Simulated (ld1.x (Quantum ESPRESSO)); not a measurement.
**Pseudopotential generation for U (Z = 92): TM, PBE, fully relativistic.**

ld1.x (Quantum ESPRESSO) 7.5 input, shortened:

```
&input
   title='U', zed=92., rel=2, dft='PBE', iswitch=3,
   config='[Rn] 5f3 6d1 7s2 7p0', rel_dist='average'
 /
 &inputp
   pseudotype=2, tm=.true., lloc=2,
   nlcc=.true.
 /
4
7S  1  0   2.00   0.00  2.60  2.60  0.0
6P  2  1   6.00   0.00  3.20  3.20  0.0
5F  4  3   3.00   0.00  1.45  1.45  0.0
6D  3  2   1.00   0.00  4.15  4.15  0.0
 &test
   configts(1)='5f3 6p6 6d1 7s2 7p0'
 /
```

Open shells are filled in proportion to 2j + 1 (rel_dist='average').

All-electron outer shells of the reference configuration (PBE, scalar-relativistic, ld1.x):

```tsv
shell	level (eV)	outermost node (bohr)	outermost maximum (bohr)
5d	-98.98	0.43	0.80
6s	-47.86	0.78	1.35
6p	-23.24	0.89	1.61
7s	-4.23	1.75	3.50
5f	-3.34	0.44	1.05
6d	-2.33	1.07	2.41
7p	-1.15	2.22	4.97
```

Task: Estimate the cutoffs (Ry, on a coarse ladder) from which the occupation-weighted sum of valence levels, in a spherical-Bessel basis at the reference potential, stays within 10 and 1 mRy of its value at 400 Ry.

Result: 100 Ry and 120 Ry.

Task: What does a ghost test show?

Result: Ghost state, extra bound levels that the all-electron valence spectrum of the same l lacks: s at -7.1 eV. A true bound ghost makes a file unfit for plane-wave use.

Task: Which valence shell sets the plane-wave cutoff?

Result: 5f: its level needs 110 Ry to come within 1 mRy, against 21 Ry for 7s.

Its largest configuration-test error is -335 meV (5f2 6p6 6d2 7s2 7p0). 1 of 7 tests not solved or not reliable. Not counted: 5f4 6p6 6d0 7s2 7p0 (solver errors, printed error -963 eV).

Cost: the run behind this needed 4.5 s of wall time on one thread (processor not recorded).
